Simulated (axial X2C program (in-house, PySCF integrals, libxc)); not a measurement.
NaRa⁺: cheaper levels and CCSD(T), 2c

All values were computed with an in-house relativistic program for diatomic molecules. Two-component (2c) means X2C with spin–orbit coupling and atomic mean-field two-electron Coulomb and Gaunt terms. Basis: Ra dyall-cv3z [15s17p11d7f1g], Na dyall-cv3z [9s8p5d2f] (cores contracted in-house); Gaussian nuclei, density fitting, unrestricted open shells. Masses: Ra 226.025 u, Na 22.990 u.

State: Ω = 0 (closed shell); fragments Ra+ + Na for PBE0, HF; Ra + Na+ for MP2, CCSD, BP86, CCSD(T).

```csv
level,Re (Å),ωe (cm⁻¹),De (eV)
PBE0,3.873,112.1,1.23
HF,4.035,105.1,0.495
MP2,3.967,103.8,0.971
CCSD,3.985,104.7,1.09
BP86,3.896,105.2,1.19
```

Correlated methods: 10 electrons correlated (number of frozen shells: Ra 5 s, 4 p, 3 d, 1 f; Na 2 s, 1 p), 324 virtual spin orbitals or spinors in MP2, 90 natural virtuals in coupled cluster.

CCSD(T), same Hamiltonian and basis:

Re = 3.990 Å, ωe = 103.5 cm⁻¹, De = 1.08 eV; T1 = 0.025 (Lee–Taylor normalisation).

Give the differences from CCSD(T) in the columns below.



```
level  ΔRe (Å)  Δωe (cm⁻¹)  ΔDe (eV)
 PBE0   -0.117         8.6       n/a
   HF    0.045         1.6       n/a
  MP2   -0.023         0.3     -0.11
 CCSD   -0.005         1.2      0.01
 BP86   -0.094         1.7      0.11
```

One determinant describes the state; a PBE0 search over occupations chose it and may have missed a lower one. The closed shell is kept restricted, so the energy runs too high when the bond is stretched far. Dissociation energies refer to the lowest single-determinant-based atoms at the same level and basis. CCSD and (T) use frozen natural virtuals with an MP2 correction for the truncation; (T) itself is uncorrected, so its De runs slightly low. The T1 diagnostic is large, a sign of multireference character. With the outer-core shells frozen, correlated bond lengths of heavy atoms tend to come out a few hundredths of an ångström too long.

Timing: 5 timed runs behind this (inputs of 2 atoms) took 4.9 to 38 s of wall time each (median 8.6 s), on one thread of Intel Xeon Platinum 8559C (Emerald Rapids). The hosts were shared, so the times are rough.
